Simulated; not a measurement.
Values are calculated unless marked as measured or tabulated.
Coulomb parameter of the 3d shell of the cobalt ion Co2+ in the model configuration [Ar] 3d6 4s1, as a second difference U = [E(n + 1) + E(n - 1) - 2 E(n)] / (1)^2 with all orbitals relaxed. "Bare": the charge of the atom changes with n. "Screened": the 4s shell takes up the change at fixed total charge, which measures U(3d,3d) + U(4s,4s) - 2 U(3d,4s). Level of theory: scalar-relativistic Kohn-Sham, r2SCAN, spin-unpolarised, spherical densities, finite nucleus; meta-GGA in the generalised Kohn-Sham scheme; Fermi nuclear charge, rms radius 3.7875 fm (a radial shooting solver on a logarithmic mesh with Libxc functionals). Estimate both.

Answer. U(bare) = 18.016 eV, U(screened by 4s) = 4.117 eV, against the Slater integral F0(3d,3d) = 26.345 eV with frozen orbitals.

Cost: 5 timed runs behind this took 0.05 to 0.06 s of wall time each (median 0.06 s), on one thread (processor not recorded).
